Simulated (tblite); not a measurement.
Start geometry of `CN1C=C([Si](C)(C)C)N=N1` from a force field or distance geometry (Å):
```
atom  x, y, z in Å
C1     3.9966   -0.4198    0.0749
N2     2.6330    0.0705   -0.0750
C3     1.4773   -0.5331    0.1790
C4     0.4358    0.3470   -0.1198
Si5   -1.3686    0.1339    0.0118
C6    -2.1341    1.0736   -1.4265
C7    -1.9111   -1.6334   -0.1826
C8    -1.9233    0.7649    1.6551
N9     1.0530    1.4754   -0.5325
N10    2.3327    1.2948   -0.4943
H11    4.2821   -0.5543    1.1356
H12    4.1411   -1.3346   -0.5294
H13    4.6907    0.3552   -0.3310
H14    1.3449   -1.5497    0.5411
H15   -2.6669    1.9924   -1.0784
H16   -2.7905    0.4022   -2.0248
H17   -1.2891    1.4498   -2.0491
H18   -1.4652   -2.0914   -1.0926
H19   -1.7112   -2.2452    0.7132
H20   -3.0101   -1.6284   -0.3281
H21   -3.0489    0.8272    1.7273
H22   -1.4933    1.7781    1.7989
H23   -1.5796    0.0517    2.4371
```

Q: What comes out of this run: tblite, GFN2-xTB geometry optimisation, gas phase?

A: 
```
atom  x, y, z in Å
C1     3.9714   -0.4404    0.1209
N2     2.6301   -0.0018   -0.1230
C3     1.4693   -0.5654    0.2765
C4     0.4777    0.2540   -0.2241
Si5   -1.3956    0.1614   -0.0562
C6    -2.1966    1.2236   -1.4140
C7    -1.9187   -1.6690   -0.2140
C8    -1.8632    0.8043    1.6799
N9     1.1060    1.2553   -0.8914
N10    2.3694    1.0961   -0.8273
H11    4.1589   -0.5172    1.1932
H12    4.1484   -1.4134   -0.3419
H13    4.6441    0.2962   -0.3139
H14    1.4321   -1.4629    0.8574
H15   -3.2617    1.3516   -1.2445
H16   -2.0695    0.7741   -2.3939
H17   -1.7395    2.2072   -1.4460
H18   -1.5710   -2.1011   -1.1477
H19   -1.5187   -2.2717    0.5962
H20   -2.9995   -1.7677   -0.1906
H21   -2.9377    0.7775    1.8335
H22   -1.5353    1.8301    1.8184
H23   -1.4054    0.2062    2.4627
```

The energy falls by 51.4 kJ/mol over 146 L-BFGS steps, the largest force on an atom goes from 2.38 to 0.010 eV/Å, and the atoms move by 0.391 Å rms after alignment. The bond that changes most is Si5–C8 (four-coordinate silicon to Si-methyl carbon), which lengthens by 0.064 Å. Bonds longer at the end by more than 0.005 Å: 6 of 23; shorter: 16. Among the angles that change most is C4–C3–H14, from 124.7° to 132.1°. Among the dihedrals that turn most is C8–Si5–C6–H15, from 10° to -50°. Rotational constants go from 2266, 646.8, 602.2 to 2181, 642.8, 594.5 MHz. The orientation of the end geometry is arbitrary; only internal coordinates are fixed.

Hardware: one thread of an Arm Neoverse V1, shared host. Cost: 1.4 s wall.

Its lowest GFN2-xTB frequency is 4i cm⁻¹, too small to tell a flat minimum from a shallow saddle. 2 starts were optimised and ended at 0.00 and 0.44 kcal/mol (GFN2-xTB); the lowest of these is shown.

All values are computed, not measured.
